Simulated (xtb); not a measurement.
xtb input (GFN2-xTB):

```bash
xtb mol.xyz --gfn 2 --sp --chrg -1 --uhf 0
```
mol.xyz:
```
5

In     0.14474588     0.07552198     0.26034827
O      1.04721742     0.36249829    -1.53043968
H      0.45433642     0.07253254    -2.23716014
O     -1.71957524    -0.72531941     0.09804356
H     -2.16802176    -0.87054049     0.93926404
```

Output:

```
           -------------------------------------------------
          |                Calculation Setup                |
           -------------------------------------------------

           -------------------------------------------------
          |                 G F N 2 - x T B                 |
           -------------------------------------------------

        Reference                      10.1021/acs.jctc.8b01176
      * Hamiltonian:
        H0-scaling (s, p, d)           1.850000    2.230000    2.230000
        zeta-weighting                 0.500000
      * Dispersion:
        s8                             2.700000
        a1                             0.520000
        a2                             5.000000
        s9                             5.000000
      * Repulsion:
        kExp                           1.500000    1.000000
        rExp                           1.000000
      * Coulomb:
        alpha                          2.000000
        third order                    shell-resolved
        anisotropic                    true
        a3                             3.000000
        a5                             4.000000
        cn-shift                       1.200000
        cn-exp                         4.000000
        max-rad                        5.000000

          ...................................................
          :                      SETUP                      :
          :.................................................:
          :  # basis functions                  20          :
          :  # atomic orbitals                  19          :
          :  # shells                            9          :
          :  # electrons                        18          :
          :  max. iterations                   250          :
          :  Hamiltonian                  GFN2-xTB          :
          :  restarted?                      false          :
          :  GBSA solvation                  false          :
          :  PC potential                    false          :
          :  electronic temp.          300.0000000     K    :
          :  accuracy                    1.0000000          :
          :  -> integral cutoff          0.2500000E+02      :
          :  -> integral neglect         0.1000000E-07      :
          :  -> SCF convergence          0.1000000E-05 Eh   :
          :  -> wf. convergence          0.1000000E-03 e    :
          :  Broyden damping             0.4000000          :
          :  net charge                         -1          :
          :  unpaired electrons                  0          :
          ...................................................

 iter      E             dE          RMSdq      gap      omega  full diag
   1    -10.6525511 -0.106526E+02  0.109E+01    4.99       0.0  T
   2    -10.6577495 -0.519834E-02  0.480E+00    5.25       1.0  T
   3    -10.6589217 -0.117223E-02  0.109E+00    5.23       1.0  T
   4    -10.6589892 -0.674700E-04  0.477E-01    5.21       1.0  T
   5    -10.6589998 -0.106106E-04  0.663E-02    5.20       1.0  T
   6    -10.6590004 -0.638879E-06  0.162E-02    5.20       2.8  T
   7    -10.6590005 -0.828066E-07  0.869E-03    5.20       5.1  T
   8    -10.6590005 -0.108537E-07  0.161E-03    5.20      27.8  T
   9    -10.6590005 -0.240741E-09  0.696E-04    5.20      64.3  T
  10    -10.6590005 -0.574136E-10  0.134E-04    5.20     334.2  T

   *** convergence criteria satisfied after 10 iterations ***

         #    Occupation            Energy/Eh            Energy/eV
      -------------------------------------------------------------
         1        2.0000           -0.4163578             -11.3297
       ...           ...                  ...                  ...
         3        2.0000           -0.2977861              -8.1032
         4        2.0000           -0.2869933              -7.8095
         5        2.0000           -0.2330385              -6.3413
         6        2.0000           -0.1891533              -5.1471
         7        2.0000           -0.1877533              -5.1090
         8        2.0000           -0.1818086              -4.9473
         9        2.0000           -0.1067154              -2.9039 (HOMO)
        10                          0.0843907               2.2964 (LUMO)
        11                          0.1582984               4.3075
        12                          0.2101377               5.7181
        13                          0.2301886               6.2638
        14                          0.2463690               6.7040
       ...                                ...                  ...
        19                          0.8365768              22.7644
      -------------------------------------------------------------
                  HL-Gap            0.1911061 Eh            5.2003 eV
             Fermi-level           -0.0111624 Eh           -0.3037 eV

 SCC (total)                   0 d,  0 h,  0 min,  0.004 sec
 SCC setup                      ...        0 min,  0.000 sec (  3.628%)
 Dispersion                     ...        0 min,  0.000 sec (  1.039%)
 classical contributions        ...        0 min,  0.000 sec (  1.038%)
 integral evaluation            ...        0 min,  0.001 sec ( 15.122%)
 iterations                     ...        0 min,  0.002 sec ( 55.158%)
 molecular gradient             ...        0 min,  0.001 sec ( 19.104%)
 printout                       ...        0 min,  0.000 sec (  4.533%)

         :::::::::::::::::::::::::::::::::::::::::::::::::::::
         ::                     SUMMARY                     ::
         :::::::::::::::::::::::::::::::::::::::::::::::::::::
         :: total energy             -10.624606960672 Eh    ::
         :: gradient norm              0.071142253684 Eh/a0 ::
         :: HOMO-LUMO gap              5.200262291388 eV    ::
         ::.................................................::
         :: SCC energy               -10.659000526782 Eh    ::
         :: -> isotropic ES            0.235739438155 Eh    ::
         :: -> anisotropic ES         -0.006385298502 Eh    ::
         :: -> anisotropic XC          0.001430525867 Eh    ::
         :: -> dispersion             -0.001959013340 Eh    ::
         :: repulsion energy           0.034393566110 Eh    ::
         :: add. restraining           0.000000000000 Eh    ::
         :: total charge              -1.000000000000 e     ::
         :::::::::::::::::::::::::::::::::::::::::::::::::::::

           -------------------------------------------------
          |                Property Printout                |
           -------------------------------------------------

    * Orbital Energies and Occupations

         #    Occupation            Energy/Eh            Energy/eV
      -------------------------------------------------------------
         1        2.0000           -0.4163578             -11.3297
         2        2.0000           -0.4101191             -11.1599
         3        2.0000           -0.2977861              -8.1032
         4        2.0000           -0.2869933              -7.8095
         5        2.0000           -0.2330385              -6.3413
         6        2.0000           -0.1891533              -5.1471
         7        2.0000           -0.1877533              -5.1090
         8        2.0000           -0.1818086              -4.9473
         9        2.0000           -0.1067154              -2.9039 (HOMO)
        10                          0.0843907               2.2964 (LUMO)
        11                          0.1582984               4.3075
        12                          0.2101377               5.7181
        13                          0.2301886               6.2638
        14                          0.2463690               6.7040
Note: The following floating-point exceptions are signalling: IEEE_UNDERFLOW_FLAG IEEE_DENORMAL
normal termination of xtb
        15                          0.2818734               7.6702
        16                          0.3122358               8.4964
        17                          0.4125924              11.2272
        18                          0.6195004              16.8575
        19                          0.8365768              22.7644
      -------------------------------------------------------------
                  HL-Gap            0.1911061 Eh            5.2003 eV
             Fermi-level           -0.0111624 Eh           -0.3037 eV

     #   Z          covCN         q      C6AA      α(0)
     1  49 In       1.526    -0.008   399.195    45.623
     2   8 O        1.550    -0.690    27.512     7.076
     3   1 H        0.831     0.203     1.098     1.644
     4   8 O        1.549    -0.692    27.563     7.083
     5   1 H        0.816     0.188     1.180     1.705

 Mol. C6AA /au·bohr⁶  :       1021.490455
 Mol. C8AA /au·bohr⁸  :      86313.766302
 Mol. α(0) /au        :         63.130848

Wiberg/Mayer (AO) data.
largest (>0.10) Wiberg bond orders for each atom

 ---------------------------------------------------------------------------
     #   Z sym  total        # sym  WBO       # sym  WBO       # sym  WBO
 ---------------------------------------------------------------------------
     1  49 In   1.826 --     2 O    0.901     4 O    0.873
     2   8 O    1.839 --     3 H    0.928     1 In   0.901
     3   1 H    0.959 --     2 O    0.928
     4   8 O    1.824 --     5 H    0.940     1 In   0.873
     5   1 H    0.965 --     4 O    0.940
 ---------------------------------------------------------------------------

Topologies differ in total number of bonds
Writing topology from bond orders to xtbtopo.mol

molecular dipole:
                 x           y           z       tot (Debye)
 q only:        0.286       0.194       1.342
   full:       -0.089       0.016       1.003       2.560
molecular quadrupole (traceless):
                xx          xy          yy          xz          yz          zz
 q only:       -5.362      -4.095       3.038       3.399       1.316       2.324
  q+dip:       -5.780      -4.375       3.056       2.698       1.031       2.724
   full:       -6.301      -4.912       3.571       2.722       1.002       2.730

           -------------------------------------------------
          | TOTAL ENERGY              -10.624606960672 Eh   |
          | GRADIENT NORM               0.071142253684 Eh/α |
          | HOMO-LUMO GAP               5.200262291388 eV   |
           -------------------------------------------------

------------------------------------------------------------------------
------------------------------------------------------------------------
 total:
 SCF:
```

This state (charge -1, singlet) is run at the relaxed geometry of the species with charge 0 and multiplicity 2.
